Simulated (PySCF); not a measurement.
Job file and geometry (Å, from GFN2-xTB) of an NMR shielding run on `C[SiH](C)P(C)CC(F)(F)F`, C5H12F3PSi, PySCF 2.14.0, density-fitted response routines, GIAO PBE0/pcSseg-1 NMR shielding, non-relativistic, gas phase; density fitting, a coarse starting grid and PySCF grid level 2 are the driver's defaults:

```
{"job": {"kind": "nmr", "xc": "PBE0", "basis": "pcSseg-1"}, "charge": 0, "multiplicity": 1}
C     -1.527152    -1.336580    -1.527848
Si    -0.901097     0.262255    -0.719696
C     -2.388460     1.313768    -0.157777
P      0.253319    -0.345336     1.141331
C      0.277558     1.284754     2.018137
C      2.010173    -0.211472     0.491991
C      2.343291    -1.411796    -0.344912
F      3.667229    -1.545812    -0.553417
F      1.785657    -1.363251    -1.567772
F      1.934085    -2.560215     0.208420
H     -2.143322    -1.118218    -2.393854
H     -0.707555    -1.966632    -1.855403
H     -2.127252    -1.913014    -0.828805
H     -0.075258     1.066227    -1.646401
H     -2.084824     2.277772     0.237689
H     -2.953303     0.801657     0.616126
H     -3.061784     1.496460    -0.988498
H      0.960070     1.224631     2.864456
H     -0.720795     1.482874     2.397752
H      0.584034     2.096506     1.361740
H      2.174169     0.690243    -0.102037
H      2.690808    -0.205434     1.347929
```

Question: Write the output of this run.

Answer: 
```
coarse grid: 19376 points
cycle   1  E = -1127.0786474708  dE =  1.008e+00  |g| = 9.707e-01  |ddm| = 4.092e+00
cycle   2  E = -1126.9447266427  dE =  1.339e-01  |g| = 1.360e+00  |ddm| = 1.278e+00
cycle   3  E = -1127.2530119833  dE = -3.083e-01  |g| = 9.553e-02  |ddm| = 7.467e-01
cycle   4  E = -1127.2546256526  dE = -1.614e-03  |g| = 4.205e-02  |ddm| = 1.075e-01
cycle   5  E = -1127.2550205336  dE = -3.949e-04  |g| = 6.409e-03  |ddm| = 3.775e-02
cycle   6  E = -1127.2550308619  dE = -1.033e-05  |g| = 1.956e-03  |ddm| = 1.048e-02
cycle   7  E = -1127.2550317473  dE = -8.854e-07  |g| = 4.298e-04  |ddm| = 2.734e-03
final grid: 179168 points
cycle   8  E = -1127.3324641937  dE = -6.007e-05  |g| = 1.036e-02  |ddm| = 3.233e-02
cycle   9  E = -1127.3324522338  dE =  1.196e-05  |g| = 1.296e-02  |ddm| = 1.671e-02
cycle  10  E = -1127.3324893368  dE = -3.710e-05  |g| = 9.115e-04  |ddm| = 9.258e-03
cycle  11  E = -1127.3324894609  dE = -1.240e-07  |g| = 2.960e-04  |ddm| = 8.967e-04
cycle  12  E = -1127.3324894754  dE = -1.456e-08  |g| = 7.306e-05  |ddm| = 2.405e-04
cycle  13  E = -1127.3324894767  dE = -1.236e-09  |g| = 1.770e-05  |ddm| = 9.902e-05
cycle  14  E = -1127.3324894767  dE = -6.958e-11  |g| = 4.720e-06  |ddm| = 2.250e-05
converged SCF energy = -1127.3324894767

GIAO shielding tensors (ppm)
atom      isotropic    diamagn.    paramagn.     s11        s22        s33       span
  0 C      188.689     254.649     -65.960    185.956    186.548    193.563      7.606
  1 Si     353.133     882.684    -529.552    333.535    338.994    386.869     53.334
  2 C      191.820     254.644     -62.825    189.958    192.052    193.450      3.492
  3 P      460.854     970.587    -509.733    417.687    447.163    517.712    100.025
  4 C      178.926     255.491     -76.565    168.786    182.583    185.409     16.624
  5 C      148.119     258.464    -110.345    123.537    147.615    173.204     49.667
  6 C       51.508     243.376    -191.867     44.385     51.284     58.856     14.471
  7 F      241.672     468.275    -226.603    150.352    232.373    342.291    191.939
  8 F      248.400     478.650    -230.250    160.799    249.381    335.020    174.220
  9 F      242.655     475.889    -233.234    158.154    247.410    322.401    164.247
 10 H       31.523      30.049       1.474     26.562     28.275     39.732     13.170
 11 H       31.063      32.400      -1.337     24.940     30.648     37.601     12.661
 12 H       31.513      31.857      -0.343     27.620     28.976     37.943     10.323
 13 H       27.244      31.813      -4.569     24.353     26.365     31.014      6.661
 14 H       31.526      32.088      -0.562     26.018     30.395     38.166     12.148
 15 H       31.730      32.034      -0.304     27.494     29.535     38.162     10.668
 16 H       31.486      29.851       1.635     26.371     28.506     39.580     13.209
 17 H       30.581      30.947      -0.366     25.157     27.827     38.760     13.603
 18 H       30.759      32.526      -1.767     25.241     29.060     37.977     12.735
 19 H       30.629      33.105      -2.475     26.154     28.738     36.996     10.842
 20 H       29.340      33.385      -4.045     25.980     28.799     33.242      7.262
 21 H       29.244      31.055      -1.812     24.138     28.932     34.661     10.522
```

Size and cost of the density-fitted run: 244 basis functions, about 3 core-minutes.
